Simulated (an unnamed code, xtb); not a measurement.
Breaking the Cd1–H2 bond in BrCdH (SMILES [Br][CdH]) (multiplicity 1 held, fragments rigid). Energies count from the point at 1.659 Å.
Geometry at that point (charge 0, multiplicity 1):
| atom | x (Å) | y (Å) | z (Å) |
|---|---|---|---|
| Cd | 0.0000 | 0.0000 | -0.9978 |
| H | 0.0000 | 0.0000 | -2.6564 |
| Br | 0.0000 | 0.0000 | 1.4443 |

Restricted levels (R-, RO-) in cc, def2 and unpolarised 6-31G sets keep to the state of the molecule at rest. U- levels take the lowest unrestricted solution at each point, which mixes spins at long bonds. Active spaces are followed from a long bond inwards. Curves can end on different states.

Cores are frozen in the correlated methods. Filled d and f shells under p-block atoms count as core.

Run with the unnamed code (Gaussian basis) for Hartree–Fock, density functionals and correlated methods; xtb for the GFN methods.  In def2 rows elements past Kr take small-core potentials, without spin–orbit coupling. The GFN methods have no spin term and hold the electronic entropy of 300 K.

```csv
level,energy at R = 5.308 Å (kJ/mol)
GFN2-xTB,368.1
R-MP2/def2-SVP,?
R-CCSD/def2-SVP,326.1
R-CCSD(T)/def2-SVP,247.4
U-CCSD(T)/def2-SVP,287.0
R-CCSDT(Q)/def2-SVP,283.9
"CASSCF(2,2)/def2-SVP",?
"FIC-MRCISD on CASSCF(2,2)/def2-SVP",283.6
"FIC-MRCISD+Q on CASSCF(2,2)/def2-SVP",288.4
```

At this distance one closed-shell determinant no longer describes the bond, so R-CCSD (326.1 kJ/mol) ends too high and R-CCSD(T) (247.4) falls too low beside U-CCSD(T) (287.0) and FIC-MRCISD+Q (288.4): both values are failures of the restricted method, not the bond's true energy.

Question: What belongs in the gaps?

Answer: 
- R-MP2/def2-SVP, energy at R = 5.308 Å (kJ/mol): 418.3
- CASSCF(2,2)/def2-SVP, energy at R = 5.308 Å (kJ/mol): 253.8

Doubts at one or more of the structures used: a restricted determinant that unrestricted orbitals would lower (R-MP2/def2-SVP, R-CCSD/def2-SVP, R-CCSD(T)/def2-SVP, R-CCSDT(Q)/def2-SVP); other coupled-cluster roots lie near (R-CCSD/def2-SVP, R-CCSD(T)/def2-SVP, R-CCSDT(Q)/def2-SVP); T1 above 0.05 (R-CCSD/def2-SVP, R-CCSD(T)/def2-SVP, R-CCSDT(Q)/def2-SVP); a spin-contaminated determinant (U-CCSD(T)/def2-SVP).

The unnamed code is an electronic-structure program.
